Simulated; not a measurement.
Input:

Input:
```yaml
crystal:
  periodic: [false, false, false]
  atoms:
    - {symbol: Cu, position_ang: [-0.00155079, -0.01359870, 0.01559000]}
    - {symbol: I, position_ang: [2.52312426, -0.01661830, 0.04333483]}
    - {symbol: I, position_ang: [-2.52395433, -0.01087573, -0.01670984]}
basis:
  gaussian:
    orbitals: def2-TZVP
hamiltonian:
  xc: b3lyp
  dispersion: d3bj
total_charge: -1
relax: {f_tol: 0.002, max_steps: 150}
```

What final total energy does it print?

-2236.42077 Eh (B3LYP-D3(BJ)/def2-TZVP). The basis has 145 functions. The run takes very roughly 25 core-seconds.
